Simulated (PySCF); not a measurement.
Isomers of C3H6S. Isolated molecules, 0 K electronic values unless said otherwise. One relaxed conformer stands for each flexible species; it need not be the lowest. Strings in code marks are SMILES.

The S1 excitation (TDA) from two functionals at the same geometries (PBE0-D3(BJ)/def2-TZVP), both in PySCF: PBE-D3(BJ)/def2-TZVP and PBE0-D3(BJ)/def2-TZVP. Excitations are Tamm–Dancoff values on a coarser integration grid. The basis has no diffuse functions, so Rydberg states are missing or too high.

```tsv
species	PBE-D3(BJ)/def2-TZVP (eV)
`C1CC1S` (H–S–C–C torsion 37°)	4.95
`CC(=S)C`	2.48
`C/C=C/S` (C–C–S–H torsion 0°)	4.83
`C/C=C\S` (C–C–S–H torsion 0°)	5.06
`CCC=S` (C–C–C–S torsion 120°)	2.39
`C=C(C)S` (C–C–S–H torsion 0°)	4.89
`C1CSC1`	4.40
```

### Question
What does PBE0-D3(BJ)/def2-TZVP give for each?

### Answer

- `C1CC1S` (H–S–C–C torsion 37°): 5.23
- `CC(=S)C`: 2.62
- `C/C=C/S` (C–C–S–H torsion 0°): 5.17
- `C/C=C\S` (C–C–S–H torsion 0°): 5.44
- `CCC=S` (C–C–C–S torsion 120°): 2.51
- `C=C(C)S` (C–C–S–H torsion 0°): 5.24
- `C1CSC1`: 4.63
Over these rows, drawn at random from the members with no instability flagged (it was tested for open shells, ions and some series alone), PBE minus PBE0-D3(BJ): mean -0.26 eV, from -0.38 eV to -0.11 eV.
